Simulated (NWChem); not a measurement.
System meant: InH₃SCl₂; SMILES of its parts S.[Cl][InH][Cl]

Input file for NWChem:

```
start job
memory heap 200 mb stack 900 mb global 1100 mb
geometry units angstroms noautoz
  In     0.235974     0.118139     0.610991
  H      0.182314     0.258793     2.309607
  Cl    -0.443025     1.862557    -0.849329
  Cl     1.712112    -1.361607    -0.514769
  S     -1.945015    -1.428253    -0.224966
  H     -2.138714    -0.466308    -1.159448
  H     -1.047884    -2.097318    -0.988936
end
basis spherical
  In library def2-svp
  H library def2-svp
  Cl library def2-svp
  S library def2-svp
end
dft
  xc pbe0
  iterations 150
  mulliken
end
task dft energy
```

End of the output:

```
             Grid Information
             ----------------
          Grid used for XC integration:  medium
          Radial quadrature: Mura-Knowles
          Angular quadrature: Lebedev.
          Tag              B.-S. Rad. Rad. Pts. Rad. Cut. Ang. Pts.
          ---              ---------- --------- --------- ---------
          In                  1.55      123          10.0       590
          H                   0.35       45          11.0       434
          Cl                  1.00       88          11.0       590
          S                   1.00       88          10.0       590
          Grid pruning is: on
          Number of quadrature shells:   522
          Spatial weights used:  Erf1

          Convergence Information
          -----------------------
          Convergence aids based upon iterative change in
          total energy or number of iterations.
          Levelshifting, if invoked, occurs when the
          HOMO/LUMO gap drops below (HL_TOL):  1.00D-02
          DIIS, if invoked, will attempt to extrapolate
          using up to (NFOCK): 10 stored Fock matrices.

                    Damping( 0%)  Levelshifting(0.5)       DIIS
                  --------------- ------------------- ---------------
          dE  on:    start            ASAP                start
          dE off:    2 iters        150 iters           150 iters

      Screening Tolerance Information
      -------------------------------
          Density screening/tol_rho:  1.00D-10
          AO Gaussian exp screening on grid/accAOfunc:  14
          CD Gaussian exp screening on grid/accCDfunc:  20
          XC Gaussian exp screening on grid/accXCfunc:  20
          Schwarz screening/accCoul:  1.00D-08

      Superposition of Atomic Density Guess
      -------------------------------------

      charge =      49.0 In (Indium)

      symmetry species            s     p     d     f
      number of basis functions =10     7     6
      number of cont. functions = 4     4     2
      number of closed shells   = 5     3     2
      number of open shells     = 0     1     0
      open shell occupation     = 0     1     0
 ------------------------------------------------------------------------
 atomscf:atomd: error in atom scf                   0
 ------------------------------------------------------------------------
 ------------------------------------------------------------------------
  current input line :
    23: task dft energy
 ------------------------------------------------------------------------
 ------------------------------------------------------------------------
 This error has not yet been assigned to a category
 ------------------------------------------------------------------------
 For more information see the NWChem manual at https://nwchemgit.github.io

0:atomscf:atomd: error in atom scf:Received an Error in Communication
```

What is wrong, and how is it mended?

The program stopped with an error. Cause: the def2 basis of a heavy element holds valence functions alone and wants its effective core potential (without it all electrons must fit into that basis). This input runs:
```
start job
memory heap 200 mb stack 900 mb global 1100 mb
geometry units angstroms noautoz
  In     0.235974     0.118139     0.610991
  H      0.182314     0.258793     2.309607
  Cl    -0.443025     1.862557    -0.849329
  Cl     1.712112    -1.361607    -0.514769
  S     -1.945015    -1.428253    -0.224966
  H     -2.138714    -0.466308    -1.159448
  H     -1.047884    -2.097318    -0.988936
end
basis spherical
  * library def2-svp
end
ecp
  In library def2-ecp
end
dft
  xc pbe0
  iterations 150
  mulliken
end
task dft energy
```
It converges to -1509.77420 Ha (PBE0/def2-SVP with def2 effective core potentials on In).
